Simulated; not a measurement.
A set of 12 reactions (ligand exchange), with CCSD(T)/CBS values in kJ/mol:

```tsv
reaction	ΔE
`[F][Zn][C]1=CC1` + CH₃OH → `C[O][Zn][F]` + `C1=CC1`	5.9
`CN([SiH3])C=O` + `CC(C)NC(C)C` → `CC(C)N([SiH3])C(C)C` + `CNC=O`	9.6
`FC[CH2][GeH3]` + `C=N` → `C=[N][GeH3]` + `CCF`	-15.2
`B/C(Br)=C\F` + `O[CH2][GeH3]` → `BO[CH2][GeH3]` + `F/C=C/Br`	-114.8
`[NH2][Zr]([NH2])([F])[Cl]` + NH₃ → `[NH2][Zr]([NH2])([NH2])[Cl]` + H–F	109.1
`[OH][GeH]([Cl])[GeH3]` + CH₃OH → `C[O][GeH]([OH])[Cl]` + GeH₄	-16.8
`C[NH][AlH][SiH3]` + HBr → `[SiH3][AlH][Br]` + CH₃NH₂	-70.5
`C[Si](C)(C)[AlH2]` + `[SiH3][NH][GeH3]` → `C[Si](C)(C)[N]([SiH3])[GeH3]` + `[AlH3]`	-89.4
`[NH2][Zr]([NH2])([F])[Cl]` + HI → `[NH2][Zr]([F])([Cl])[I]` + NH₃	-94.5
`B[As](N)[GaH2]` + H₂S → `[SH][GaH2]` + `B[AsH]N`	-11.3
`O=CO[SiH2][NH][AlH2]` + HBr → `[AlH2][NH][SiH2]Br` + `O=CO`	-2.4
`C[N](C)[Cd][Cl]` + HBr → `[Cl][Cd][Br]` + `CNC`	-165.9
```

Gas-phase electronic energies from the program, PBE0-D4/def2-TZVP geometries. CBS: MP2 limit from def2 TZ/QZ plus the TZ coupled-cluster correction, frozen cores. This one scheme is used for every species. Double bonds are as drawn, so ΔE can hold a change between cis and trans. DFT in def2-TZVPP. B3LYP here is the variant with VWN-RPA as its local correlation; programs differ in this. def2 core potentials past Kr. For As, Br, Cd, Ga, Ge, I, Zr outer-core shells are correlated without core-valence functions, which leaves a few kJ/mol of doubt a bond. Scalar relativity is left out up to krypton. Each species was taken in one conformer, which may not be the lowest.

Give the mean, mean absolute and largest difference (level minus CCSD(T)/CBS, kJ/mol) for: PBE-D4, r2SCAN-D4, PBE0-D4, ωB97M-V, B2PLYP, PBE, PBE0, B3LYP, MP2/def2-TZVPP, SCS-MP2/def2-TZVPP, CCSD(T)/def2-TZVPP, HF/CBS(def2), MP2/CBS(def2), CCSD/CBS(def2). (Estimate.)

The calculation gave: 
| level | mean | mean absolute | largest |
| --- | --- | --- | --- |
| PBE-D4 | 5.9 | 8.9 | 22.3 |
| r2SCAN-D4 | 2.1 | 4.1 | 14.2 |
| PBE0-D4 | 2.3 | 5.5 | 15.2 |
| ωB97M-V | 0.6 | 3.7 | 10.6 |
| B2PLYP | 1.4 | 4.4 | 11.0 |
| PBE | 6.9 | 9.7 | 37.5 |
| PBE0 | 3.2 | 7.6 | 28.8 |
| B3LYP | 3.3 | 7.3 | 25.4 |
| MP2/def2-TZVPP | -0.1 | 5.3 | 16.5 |
| SCS-MP2/def2-TZVPP | -0.2 | 4.2 | 11.5 |
| CCSD(T)/def2-TZVPP | 1.9 | 3.4 | 11.9 |
| HF/CBS(def2) | -8.5 | 14.8 | -46.1 |
| MP2/CBS(def2) | -2.0 | 4.2 | -11.0 |
| CCSD/CBS(def2) | -0.9 | 2.2 | -8.0 |

The largest T1 diagnostic in the set is 0.017, for `C[O][Zn][F]` (customary mark 0.02).

CCSD(T)/CBS is a level of theory with its own doubt, and the functionals carry their triple-zeta basis error, so these figures describe this set and don't rank the functionals.

Wall-clock times of runs on species here (2 to 25 atoms): PBE-D4/def2-TZVPP single point (43 runs), 0.2 to 8 s each on 2 to 4 threads, plus one NVIDIA H100 GPU for 3 of the runs; r2SCAN-D4/def2-TZVPP single point (43 runs), 0.45 to 43 s each on 2 to 4 threads, plus one NVIDIA H100 GPU for 3 of the runs; PBE0-D4/def2-TZVP relaxation (43 runs), 0.6 s to 6.3 min each on 2 to 4 threads, plus one NVIDIA H100 GPU for 3 of the runs; PBE0-D4/def2-TZVP vibrational analysis (38 runs), 1.2 s to 5.8 min each on 2 to 4 threads. They ran on various AMD EPYC, Arm Neoverse and Intel Xeon processors (where recorded). Some hosts and some GPUs were shared with other jobs. The program was a development build.
